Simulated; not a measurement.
Program: an electronic-structure code. Geometries: PBE0-D4/def2-TZVP. ΔE: electronic, gas phase. CCSD(T)/CBS is the MP2 limit (def2-TZVPP, def2-QZVPP) plus CCSD(T) − MP2 in def2-TZVPP, frozen cores. This one scheme is used for every species. One conformer a species, not always the lowest. Close contacts that the SMILES don't draw, and that count in the energies: S···B 2.16 Å in `[SiH3]B([SiH3])C=S`.

Consider the formal exchange of groups at a B–Si bond: `O[SiH2]B([SiH3])[SiH3]` + `C=S` → `[SiH3]B([SiH3])C=S` + `O[SiH3]`.

```json
{"species": "`O[SiH2]B([SiH3])[SiH3]`", "HF/def2-QZVPP energy (Eh)": "-971.69048"}
{"species": "`C=S`", "HF/def2-QZVPP energy (Eh)": "-436.56599"}
{"species": "`[SiH3]B([SiH3])C=S`", "HF/def2-QZVPP energy (Eh)": "-1042.04327"}
{"species": "`O[SiH3]`", "HF/def2-QZVPP energy (Eh)": "-366.22391"}
```

Work out ΔE.

ΔE = (-1042.04327) + (-366.22391) − (-971.69048) − (-436.56599) = -0.01071 Eh = -28.1 kJ/mol. CCSD(T)/CBS gives -61.0 kJ/mol.

Largest T1 diagnostic among the species: 0.021, so the coupled-cluster value is less sure than usual.

In def2-TZVPP, CCSD(T) changes the Hartree–Fock value by −31.8 kJ/mol (the triples alone add −10.7 kJ/mol) and MP2 changes it by −52.0 kJ/mol. The D4 term adds −3.6 kJ/mol with B3LYP and −1.5 kJ/mol with PBE0; it sums over pairs of atoms, weighted by their polarisabilities, and B3LYP, whose exchange is more repulsive, gets the larger term. From PBE to PBE0 (25 % exact exchange), in def2-TZVPP and without D4, ΔE moves by +7.7 kJ/mol.

B3LYP here is the variant with VWN-RPA as its local correlation; programs differ in this.

Wall times of runs on species here (4 to 14 atoms): PBE0-D4/def2-TZVPP single point (4 runs), 0.6 to 6 s each; PBE0-D4/def2-TZVP vibrational analysis (3 runs), 12 s to 4.7 min each; PBE0-D4/def2-TZVP relaxation (4 runs), 3.9 to 68 s each; CCSD(T)/def2-TZVPP single point (4 runs), 1.8 s to 19 min each. They ran on 2 to 4 threads of Arm Neoverse V1 or Arm Neoverse V2 (where recorded). Some hosts were shared, and the program was a development build.
